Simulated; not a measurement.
Reaction (formal exchange of groups at a Te–Al bond): `[CH3][AlH][Te][SiH3]` + `C=O` → `O=C[Te][SiH3]` + `[CH3][AlH2]`

Isolated molecules relaxed with PBE0-D4/def2-TZVP; ΔE leaves out vibrations. CBS: MP2 limit from def2 TZ/QZ plus the TZ coupled-cluster correction, frozen cores. This one scheme is used for every species. Elements past krypton have def2 core potentials. For Te outer-core shells are correlated without core-valence functions, which leaves a few kJ/mol of doubt a bond. One conformer a species, not always the lowest.

Q: Is it downhill or uphill in electronic energy at CCSD(T)/CBS, and by how much? (Estimate.)

A: The calculation gave: Uphill: ΔE = +138.8 kJ/mol.

Q: What do these levels give: SCS-MP2/def2-TZVPP, CCSD/def2-TZVPP, CCSD(T)/def2-TZVPP, HF/def2-QZVPP, SCS-MP2/def2-QZVPP, CCSD/CBS(def2)? (An estimate is asked.)

A: Computed: SCS-MP2/def2-TZVPP 140.7, CCSD/def2-TZVPP 143.7, CCSD(T)/def2-TZVPP 138.3, HF/def2-QZVPP 154.7, SCS-MP2/def2-QZVPP 140.7, CCSD/CBS(def2) 144.2 kJ/mol.

Largest T1 diagnostic among the species: 0.016.

The D4 term adds +4.4 kJ/mol with B3LYP and +2.9 kJ/mol with PBE0; it sums over pairs of atoms, weighted by their polarisabilities, and B3LYP, whose exchange is more repulsive, gets the larger term. In def2-TZVPP, CCSD(T) changes the Hartree–Fock value by −18.0 kJ/mol (the triples alone add −5.4 kJ/mol) and MP2 changes it by −13.3 kJ/mol. From PBE to PBE0 (25 % exact exchange), in def2-TZVPP and without D4, ΔE moves by +19.1 kJ/mol.

B3LYP here is the variant with VWN-RPA as its local correlation; programs differ in this.

Wall-clock times of runs on species here (4 to 11 atoms): PBE0-D4/def2-TZVPP single point (4 runs), 0.35 to 5.5 s each on 2 to 4 threads; PBE0-D4/def2-TZVP vibrational analysis (2 runs), 4 to 36 s each on 2 threads; MP2/def2-QZVPP single point (2 runs), 17 to 40 s each on 4 threads; CCSD(T)/def2-QZVPP single point (2 runs), 7 s to 6.2 min each on 2 threads. The processor was Arm Neoverse V1 (where recorded). Some hosts were shared, and the program was a development build.
